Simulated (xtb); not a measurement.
The xtb input, for hydrogen isocyanide (HNC) set as a triplet, an excited state (its ground state is a closed-shell singlet):
```
$ xtb mol.xyz --gfn 2 --uhf 2 --opt vtight --json

# file mol.xyz
3

C      1.09489003     0.23839158    -0.01355609
N     -0.07451515    -0.01076717     0.04142383
H     -0.99650496    -0.20369259    -0.04005054
```

What does this run give for the total energy at the end of the optimisation, dipole moment?


total energy at the end of the optimisation: -5.310818 Ha
dipole moment: 1.19 D
